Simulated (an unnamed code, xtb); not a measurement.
One start, two levels: C2H9NSi (intended: SMILES C[C@H](N)[SiH3]), all coordinates scaled by 1.20.

```xyz
13

C      1.2338    -1.1879     0.3912
C      0.0896     0.2451     0.4496
N     -1.3839    -0.1898     1.2959
Si    -0.4076     0.9141    -1.6469
H      0.6590    -2.2223    -0.2238
H      1.5645    -1.5566     1.6286
H      2.3526    -0.8608    -0.2561
H      0.6901     1.2574     1.0800
H     -2.1022     0.8358     1.3879
H     -1.0843    -0.5030     2.4741
H     -1.2030    -0.4022    -2.5120
H     -1.4853     2.3094    -1.5785
H      1.0768     1.3609    -2.4898
```
Charge 0, spin multiplicity 1.

With GFN2-xTB as run in xtb the first stationary point (minimum) lies 766.8 kJ/mol below the start; the intended bonds are there; point group C1.

Problem. What does B3LYP (VWN5)-D3(BJ)/def2-TZVP, restricted (unnamed code) give from the same start?

Solution. The same connectivity: the first stationary point (minimum) lies 754.4 kJ/mol below the start; the intended bonds are there; point group C1.
Distances (Å): C1–C2 1.528, C1–H5 1.092, C1–H6 1.095, C1–H7 1.092, C2–N3 1.472, C2–Si4 1.895, C2–H8 1.102, N3–H9 1.013, N3–H10 1.015, Si4–H11 1.482, Si4–H12 1.486, Si4–H13 1.485; angles (°): C2–C1–H5 110.8, C2–C1–H6 110.6, C2–C1–H7 111.4, H5–C1–H6 107.7, H5–C1–H7 108.6, H6–C1–H7 107.5, C1–C2–N3 109.3, C1–C2–Si4 111.2, C1–C2–H8 107.8, N3–C2–Si4 108.1, N3–C2–H8 112.7, Si4–C2–H8 107.7, C2–N3–H9 111.5, C2–N3–H10 110.7 (the first ones only). B3LYP (VWN5)-D3(BJ): Another start of this set ends 181.9 kJ/mol lower at this level (C[SiH](C)N; Cs). Bonds are judged by distance (1.2 times the sum of covalent radii, 1.32 for bridging hydrogen, 1.5 where pieces are held stiffly; atoms across a flat four-ring of two O, N, S or halogen bridges, and doubly bridged s-block atoms, are not joined).
